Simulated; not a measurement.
`C[Si](C)(C)C#Cc1ccc(-c2ccc(-c3ccc(-c4ccc(C#C[Si](C)(C)C)o4)o3)o2)o1` with charge +1. Total charge 1; doublet. Geometry PBE-D4/def2-SVP, that of the neutral singlet; atoms count from 1.

```xyz
58

C    -4.158   -8.204    7.194
Si   -2.381   -7.711    6.780
C    -1.537   -6.929    8.279
C    -1.400   -9.213    6.180
C    -2.431   -6.454    5.423
C    -2.467   -5.615    4.514
C    -2.533   -4.670    3.475
C    -3.531   -4.352    2.557
C    -3.026   -3.305    1.743
C    -1.741   -3.040    2.207
C    -0.737   -2.103    1.799
C     0.547   -1.833    2.258
C     1.052   -0.785    1.441
C     0.047   -0.477    0.531
C    -0.046    0.476   -0.533
C    -1.050    0.784   -1.444
C    -0.545    1.831   -2.260
C     0.738    2.103   -1.799
C     1.742    3.040   -2.207
C     3.026    3.308   -1.740
C     3.531    4.354   -2.555
C     2.533    4.671   -3.474
C     2.468    5.616   -4.513
C     2.432    6.455   -5.423
Si    2.380    7.711   -6.780
C     4.081    8.528   -6.890
C     1.052    8.991   -6.366
C     1.959    6.825   -8.397
O     1.438    3.860   -3.254
O     1.044    1.279   -0.748
O    -1.042   -1.279    0.747
O    -1.436   -3.859    3.254
H    -4.747   -7.326    7.528
H    -4.171   -8.958    8.008
H    -4.666   -8.644    6.311
H    -0.507   -6.602    8.028
H    -1.472   -7.657    9.114
H    -2.100   -6.043    8.635
H    -0.367   -8.924    5.898
H    -1.881   -9.673    5.294
H    -1.336   -9.981    6.979
H    -4.511   -4.836    2.500
H    -3.525   -2.796    0.913
H     1.046   -2.342    3.088
H     2.032   -0.301    1.498
H    -2.030    0.299   -1.501
H    -1.044    2.341   -3.090
H     3.524    2.798   -0.910
H     4.511    4.839   -2.496
H     4.868    7.780   -7.114
H     4.344    9.030   -5.937
H     4.091    9.291   -7.696
H     1.285    9.512   -5.416
H     0.979    9.752   -7.171
H     0.058    8.510   -6.258
H     2.728    6.067   -8.647
H     0.980    6.309   -8.322
H     1.902    7.551   -9.235
```

Single mean-field runs in def2-TZVP are fitted with def2-universal-jkfit.

Estimate the Mulliken populations of the heavy atoms from the PBE0/def2-TZVP orbitals of the program.


| atom | charge (e) | spin (α − β) |
| --- | --- | --- |
| C1 | -0.48 | 0.00 |
| Si2 | 0.31 | 0.00 |
| C3 | -0.48 | 0.00 |
| C4 | -0.47 | 0.01 |
| C5 | 0.12 | 0.13 |
| C6 | -0.03 | -0.08 |
| C7 | -0.01 | 0.15 |
| C8 | -0.17 | -0.03 |
| C9 | -0.20 | 0.10 |
| C10 | 0.21 | -0.01 |
| C11 | 0.25 | 0.12 |
| C12 | -0.19 | 0.02 |
| C13 | -0.18 | 0.07 |
| C14 | 0.22 | 0.06 |
| C15 | 0.22 | 0.06 |
| C16 | -0.18 | 0.07 |
| C17 | -0.19 | 0.02 |
| C18 | 0.25 | 0.12 |
| C19 | 0.21 | -0.01 |
| C20 | -0.20 | 0.10 |
| C21 | -0.17 | -0.03 |
| C22 | -0.01 | 0.15 |
| C23 | -0.03 | -0.08 |
| C24 | 0.12 | 0.13 |
| Si25 | 0.31 | 0.00 |
| C26 | -0.48 | 0.00 |
| C27 | -0.47 | 0.00 |
| C28 | -0.47 | 0.00 |
| O29 | -0.19 | -0.01 |
| O30 | -0.21 | -0.02 |
| O31 | -0.21 | -0.02 |
| O32 | -0.19 | -0.01 |
Mulliken values depend strongly on the basis.

Where does the spin sit?

Summed by element: C 1.10, Si -0.01, O -0.07, H -0.02, of 1 unpaired in all. Largest on single atoms: C7 0.15, C22 0.15, C5 0.13.

And the Mayer bond orders between heavy atoms (over 0.3)?

C1–Si2 1.02 (1.89 Å); Si2–C3 1.02 (1.89 Å); Si2–C4 1.02 (1.89 Å); Si2–C5 0.92 (1.85 Å); C5–C6 2.52 (1.24 Å); C6–C7 1.33 (1.41 Å); C7–C8 1.45 (1.39 Å); C7–O32 1.08 (1.38 Å); C8–C9 1.35 (1.42 Å); C9–C10 1.41 (1.39 Å); C10–C11 1.13 (1.43 Å); C10–O32 1.14 (1.36 Å); C11–C12 1.39 (1.39 Å); C11–O31 1.11 (1.37 Å); C12–C13 1.35 (1.42 Å); C13–C14 1.38 (1.39 Å); C14–C15 1.16 (1.43 Å); C14–O31 1.10 (1.37 Å); C15–C16 1.38 (1.39 Å); C15–O30 1.10 (1.37 Å); C16–C17 1.35 (1.42 Å); C17–C18 1.39 (1.39 Å); C18–C19 1.13 (1.43 Å); C18–O30 1.11 (1.37 Å); C19–C20 1.41 (1.39 Å); C19–O29 1.14 (1.36 Å); C20–C21 1.35 (1.42 Å); C21–C22 1.45 (1.39 Å); C22–C23 1.33 (1.41 Å); C22–O29 1.08 (1.38 Å); C23–C24 2.52 (1.24 Å); C24–Si25 0.92 (1.85 Å); Si25–C26 1.02 (1.89 Å); Si25–C27 1.02 (1.89 Å); Si25–C28 1.02 (1.89 Å).
